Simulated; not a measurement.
Results of a calculation; reference values are marked as such.
All-electron atom: Ts in [Rn] 5f14 6d10 7s2 7p4.5 7d0.5 (fractional occupations, a model configuration). Code: a radial shooting solver on a logarithmic mesh with Libxc functionals. Model: scalar-relativistic Kohn-Sham, PBEsol, spin-polarised, spherical densities, finite nucleus; open shells are filled with parallel spins first (spin-orbit coupling, left out, can overturn this in heavy ions); Fermi nuclear charge, rms radius 6.13 fm (estimated from 0.836 A^(1/3) + 0.57 fm).

Local quantities along the radius. ELF = 1/(1 + alpha^2) is the electron localisation function; alpha = (tau - tau_W)/tau_unif compares the Pauli kinetic energy density with that of the uniform gas (summed over spins); r v_xc is r times the local exchange-correlation potential of spin up (hartree bohr); s = |grad rho|/(2 (3 pi^2)^(1/3) rho^(4/3)) is the reduced gradient. tau is taken from the large components.

| r (bohr) | ELF | alpha | r v_xc | s |
|---|---|---|---|---|
| 0.0004298 | 1.000 | 0.008483 | -0.1464 | 1.383 |
| 0.000616 | 1.000 | 0.01115 | -0.1709 | 1.176 |
| 0.0008901 | 1.000 | 0.01544 | -0.2033 | 1.010 |
| 0.001276 | 0.999 | 0.02249 | -0.2431 | 0.8921 |
| 0.001843 | 0.999 | 0.03570 | -0.2916 | 0.8138 |
| 0.002642 | 0.996 | 0.06209 | -0.3443 | 0.7771 |
| 0.003787 | 0.985 | 0.1231 | -0.3971 | 0.7784 |
| 0.005471 | 0.923 | 0.2889 | -0.4433 | 0.8090 |
| 0.007842 | 0.657 | 0.7232 | -0.4747 | 0.8084 |
| 0.01133 | 0.346 | 1.373 | -0.5059 | 0.6113 |
| 0.01624 | 0.448 | 1.110 | -0.6062 | 0.3276 |
| 0.02328 | 0.724 | 0.6181 | -0.7664 | 0.3152 |
| 0.03363 | 0.694 | 0.6635 | -0.8679 | 0.4533 |
| 0.04821 | 0.365 | 1.318 | -0.8864 | 0.4020 |
| 0.06965 | 0.560 | 0.8873 | -1.085 | 0.1924 |
| 0.09984 | 0.648 | 0.7368 | -1.238 | 0.3680 |
| 0.1431 | 0.347 | 1.372 | -1.220 | 0.2644 |
| 0.2068 | 0.688 | 0.6741 | -1.506 | 0.2528 |
| 0.2963 | 0.399 | 1.227 | -1.360 | 0.5015 |
| 0.4282 | 0.558 | 0.8902 | -1.463 | 0.1966 |
| 0.6137 | 0.550 | 0.9053 | -1.500 | 0.4295 |
| 0.8797 | 0.468 | 1.065 | -1.367 | 0.4315 |
| 1.271 | 0.549 | 0.9071 | -1.284 | 0.5499 |
| 1.822 | 0.453 | 1.099 | -1.131 | 0.7025 |
| 2.632 | 0.546 | 0.9119 | -1.025 | 0.8910 |
| 3.773 | 0.452 | 1.101 | -0.7974 | 1.610 |
| 5.407 | 0.029 | 5.742 | -0.4892 | 3.293 |
| 7.813 | 0.008 | 11.45 | -0.2256 | 1.322 |
| 11.2 | 0.026 | 6.129 | -0.5188 | 0.9924 |
| 16.18 | 0.019 | 7.232 | -0.4194 | 2.938 |
| 23.19 | 0.003 | 18.75 | -0.3195 | 7.424 |
| 33.24 | 0.000 | 127.0 | -0.1578 | 30.60 |

On this mesh the ELF has minima near r = 0.014, 0.048, 0.14, 0.36, 0.74, 1.8 bohr, which separate the shells, and maxima near 0.028 (0.76), 0.083 (0.68), 0.21 (0.69), 0.51 (0.65), 1.1 (0.55), 3.1 (0.56).

The calculation behind this took 0.71 s on one thread (processor not recorded).
